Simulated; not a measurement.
Computed with an electronic-structure code on PBE0-D4/def2-TZVP structures; ΔE is electronic, products minus reactants. CCSD(T)/CBS adds triple-zeta CCSD(T) − MP2 to the extrapolated MP2 energy (def2 sets, frozen cores). Functionals use def2-TZVPP. For Se outer-core shells are correlated without core-valence functions, which leaves a few kJ/mol of doubt a bond. Scalar relativity is left out up to krypton. Each species was taken in one conformer, which may not be the lowest.

Reaction (substitution at a C–Al bond): `[SiH3][CH2][AlH][S][SiH3]` + `[SiH3][SeH]` → `[SiH3]C[Se][SiH3]` + `[AlH2][S][SiH3]`

Problem. Is it downhill or uphill in electronic energy at CCSD(T)/CBS, and by how much? (Best estimate.)

Solution. The program gave: Uphill: ΔE = +0.69 eV.

Problem. What do these levels give: PBE0-D4, ωB97M-V, r2SCAN, MP2/def2-QZVPP, MP2/CBS(def2), CCSD/CBS(def2)? (Estimate.)

Solution. The program gave: PBE0-D4 0.71, ωB97M-V 0.72, r2SCAN 0.74, MP2/def2-QZVPP 0.68, MP2/CBS(def2) 0.68, CCSD/CBS(def2) 0.69 eV.

Largest T1 diagnostic among the species: 0.011.

Wall times of runs on species here: CCSD(T)/def2-TZVPP single point (4 runs), 10 s to 20 min each. They ran on 2 to 4 threads of various AMD EPYC, Arm Neoverse and Intel Xeon processors (where recorded). Some shared hosts; development build.
